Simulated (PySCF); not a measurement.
**Electron correlation in Np (neptunium, neutral)**

[Rn] 5f4 6d1 7s2, one real determinant. All numbers are calculated (PySCF 2.14, scalar relativity by spin-free X2C-1e, in cc-pVDZ-X2C). Frozen: [Xe] 4f14 5d10; 15 electrons correlated.

| level | correlation energy (mhartree) |
| --- | --- |
| CCSD | -373.77 |
| (T) | -17.79 |
| CCSD(T) | -391.56 |

Diagnostics: T1 = 0.036, D1 = 0.1462, largest double amplitude 0.068.

The real determinant used has ⟨L²⟩ near 40 against 72 for a pure L term, so it mixes terms. Spin-orbit coupling, absent here, splits the open shell strongly. T1 exceeds 0.03, a sign that the reference determinant is poor.

Cost of the coupled-cluster step: roughly 30 core-seconds, for 15 correlated electrons.

The reference is one real determinant that mixes LS terms of this configuration.
